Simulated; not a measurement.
Results of a calculation; reference values are marked as such.
Ionisation of the francium ion Fr39+, [Kr] 4d10 4f2, to [Kr] 4d10 4f1 as the strength of local exchange is varied. Level of theory: Dirac Kohn-Sham, Slater X-alpha exchange (alpha = 2/3 is LDA exchange), no correlation, spin-unpolarised, spherical densities, point nucleus; open shells fill j = l - 1/2 first (a radial shooting solver on a logarithmic mesh with Libxc functionals).

| alpha | E(Fr39+) (hartree) | exchange (hartree) | IE (eV) | -e of the level emptied (eV) | <r> of it (bohr) |
|---|---|---|---|---|---|
| 0.666 | -23421.1270 | -347.6377 | 1717.8 | 1683.3 (4f5/2) | 0.3273 |
| 0.667 | -23421.6490 | -348.1659 | 1718.0 | 1683.4 (4f5/2) | 0.3273 |
| 0.681 | -23428.9577 | -355.5628 | 1719.9 | 1685.3 (4f5/2) | 0.3271 |
| 0.775 | -23478.0781 | -405.3227 | 1732.8 | 1698.2 (4f5/2) | 0.3259 |
| 0.818 | -23500.5756 | -428.1403 | 1738.8 | 1704.2 (4f5/2) | 0.3253 |

NIST Atomic Spectra Database: 1740 +/- 90 eV (theoretical). The central value is not met in this range of alpha. Spin polarisation and multiplet splitting are left out, so open shells lie too high by an amount that depends on their filling.

Beside tabulated values, note that spin-unpolarised runs miss the spin-polarisation part of the exchange energy of open shells.

Time and hardware: 10 timed runs behind this took 0.12 to 0.13 s of wall time each (median 0.12 s), on one thread (processor not recorded).
